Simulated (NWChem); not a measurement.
Molecule: C$_{2}$H$_{7}$FOSi; SMILES [SiH3][C@H](CO)F

```xyz
12

O     -0.1101     1.9748    -0.2101
C     -1.0223     0.9685     0.1350
C     -0.4784    -0.3321    -0.4273
F     -1.2638    -1.3696     0.0492
Si     1.3487    -0.6332     0.0684
H     -0.3675     2.7949     0.2206
H     -1.1232     0.8435     1.2314
H     -2.0365     1.1584    -0.2698
H     -0.5579    -0.3202    -1.5301
H      1.5176    -0.3346     1.5225
H      1.6503    -2.0764    -0.1707
H      2.2842     0.1973    -0.7418
```
Atoms are numbered in this order, from 1.

Computed with NWChem. Pople sets run with spherical d functions. All runs use the structure optimised with PBE0/def2-SVP. No frequency run checked for a minimum. Level: M05-2X/6-31G* with SMD (1 M gas to 1 M solution), gas-phase geometry. Reactions with the solvent are ignored.

```csv
solvent,dielectric constant,solvation free energy (kcal/mol),cavity-dispersion-structure term (kcal/mol),dipole in solution (D)
water,78.4,-4.0,3.9,2.78
tetrahydrofuran,7.43,-4.5,-0.6,2.63
cyclohexane,2.02,-2.8,-0.6,2.46
dimethyl sulfoxide,46.8,-4.0,[?],[?]
```

Complete the blanks.


- dimethyl sulfoxide, cavity-dispersion-structure term (kcal/mol): 0.5
- dimethyl sulfoxide, dipole in solution (D): 2.69
